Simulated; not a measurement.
Reactions of `C[SiH2]C(F)BF`.

Calculated with an electronic-structure code (gas phase, PBE0-D4/def2-TZVP geometries, no zero-point term in ΔE). CBS: MP2 limit from def2 TZ/QZ plus the TZ coupled-cluster correction, frozen cores. This one scheme is used for every species. DFT in def2-TZVPP. Elements past krypton have def2 core potentials. For Sb, Te outer-core shells are correlated without core-valence functions, which leaves a few kJ/mol of doubt a bond. Scalar relativity is left out up to krypton. One conformer a species, not always the lowest. Close contacts that the SMILES don't draw, and that count in the energies: F···Al 2.04 Å in `[OH][AlH][S]BF`.

```
                                                           reaction  PBE0-D4 (kJ/mol)  r2SCAN-D4 (kJ/mol)  ωB97X-V (kJ/mol)
                `C[SiH2]C(F)BF` + `N=C=O` → `O=C=NBF` + `C[SiH2]CF`              -103                -104              -102
`C[SiH2]C(F)BF` + `[CH3][Zn][NH2]` → `C[SiH2][Zn][NH2]` + `CC(F)BF`               -15                  -9               -11
 `C[SiH2]C(F)BF` + `[OH][AlH][SH]` → `[OH][AlH][S]BF` + `C[SiH2]CF`               -78                 -82               -76
                      `C[SiH2]C(F)BF` + NH₃ → `C[SiH2]C(N)F` + `BF`                49                  51                44
       `C[SiH2]C(F)BF` + `[SH][SbH2]` → `C[SiH2][S][SbH2]` + `FBCF`               -73                 -70               -68
       `C[SiH2]C(F)BF` + `OB(O)[TeH]` → `C[SiH2][Te]B(O)O` + `FBCF`               -78                 -72               -72
                  `C[SiH2]C(F)BF` + `FBF` → `FBBF` + `C[SiH2]C(F)F`               270                 277               264
                `C[SiH2]C(F)BF` + `C=NO` → `C=NBF` + `C[SiH2]C(O)F`              -193                -192              -189
                `C[SiH2]C(F)BF` + `CNCO` → `C[SiH2]NCO` + `CC(F)BF`               -92                 -95               -96
     `C[SiH2]C(F)BF` + `[SiH3][TeH]` → `C[SiH2][Te][SiH3]` + `FBCF`               -78                 -72               -69
```

(1) Give the CCSD(T)/CBS values in the same order. (Estimate.)

Largest T1 diagnostic: 0.018, for `N=C=O`.

Answers

(1) Computed: -103, -9, -82, 49, -74, -79, 276, -194, -100, -77 kJ/mol.

Wall times of runs on species here (4 to 14 atoms): PBE0-D4/def2-TZVPP single point (27 runs), 0.3 to 7.5 s each on 2 to 4 threads, plus one NVIDIA H100 GPU for 2 of the runs; wB97X-V/def2-TZVPP single point (27 runs), 0.95 to 16 s each on 2 to 4 threads, plus one NVIDIA H100 GPU for 2 of the runs; PBE0-D4/def2-TZVP relaxation (27 runs), 1.9 s to 2.9 min each on 2 to 4 threads, plus one NVIDIA H100 GPU for 2 of the runs; PBE0-D4/def2-TZVP vibrational analysis (19 runs), 2.1 s to 4.9 min each on 2 to 4 threads. They ran on various AMD EPYC, Arm Neoverse and Intel Xeon processors (where recorded). Some hosts and some GPUs were shared with other jobs. The program was a development build.
